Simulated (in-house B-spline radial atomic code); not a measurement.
Radial electron density of Ts, [Rn] 5f14 6d10 7s2 7p5. Method: Dirac-Kohn-Sham CAM-B3LYP, spherical fractional occupations, Fermi nucleus of rms radius 6.1289 fm. Calculated with a radial B-spline atomic code at the basis-set limit.

Caution: exact exchange at fractional occupations of open shells leaves self-interaction of up to several eV.

Columns: r (bohr), 4πr²n(r) (electrons per bohr), bar.

```
0.000171    13.73 ##
0.000216    18.91 ###
0.000274    25.59 #####
0.000347    33.94 ######
0.000439    44.23 ########
0.000555    56.79 ##########
0.000703    72.04 #############
 0.00089    89.99 ################
 0.00113    110.9 ####################
 0.00143    133.9 ########################
  0.0018    157.7 ############################
 0.00228    181.8 #################################
 0.00289    203.4 #####################################
 0.00366    219.2 ########################################
 0.00463    226.4 #########################################
 0.00586      223 ########################################
 0.00742    210.4 ######################################
 0.00939    194.1 ###################################
  0.0119    183.7 #################################
   0.015    188.4 ##################################
   0.019    209.3 ######################################
  0.0241      233 ##########################################
  0.0305    237.7 ###########################################
  0.0386      218 #######################################
  0.0489    200.3 ####################################
  0.0619    215.9 #######################################
  0.0783    244.1 ############################################
  0.0991    229.6 #########################################
   0.125    184.4 #################################
   0.159    179.4 ################################
   0.201    194.9 ###################################
   0.254      153 ############################
   0.322    94.17 #################
   0.408    83.82 ###############
   0.516    80.62 ###############
   0.653     57.2 ##########
   0.827    36.25 #######
    1.05    24.38 ####
    1.32    16.13 ###
    1.68    9.466 ##
    2.12    5.284 #
    2.69    2.774 #
     3.4    1.363 
     4.3   0.5683 
    5.45   0.1784 
    6.89  0.03816 
    8.72 0.004792 
      11 0.0003238
```

On this grid the curve has 4 maxima, near 0.00463, 0.0305, 0.0783, 0.201 bohr.

The 7p3/2 radial function P(r) = rR(r), positive near the nucleus, with its small component Q(r) (sign convention: Q ≈ (P' + κP/r)/2c):

```
r (bohr)          P           Q
0.000703  0.0006704  -0.0001509
 0.00113   0.001541  -0.0003477
  0.0018   0.003433  -0.0007774
 0.00289   0.007557   -0.001723
 0.00463     0.0159   -0.003669
 0.00742    0.03125   -0.007376
  0.0119    0.05464     -0.0135
   0.019    0.07673      -0.021
  0.0305    0.06626    -0.02462
  0.0489   -0.01496    -0.01477
  0.0783    -0.1043    0.007082
   0.125  -0.006399     0.01305
   0.201     0.1424   -0.006334
   0.322    -0.1041   -0.005276
   0.516    -0.1027    0.007196
   0.827     0.2977   -0.001392
    1.32   -0.03182   -0.003685
    2.12    -0.5828   0.0009885
     3.4     -0.547    0.001797
    5.45    -0.2265    0.000716
    8.72   -0.03785   0.0001115
```

The run behind this needed 33 s on one thread (processor not recorded).
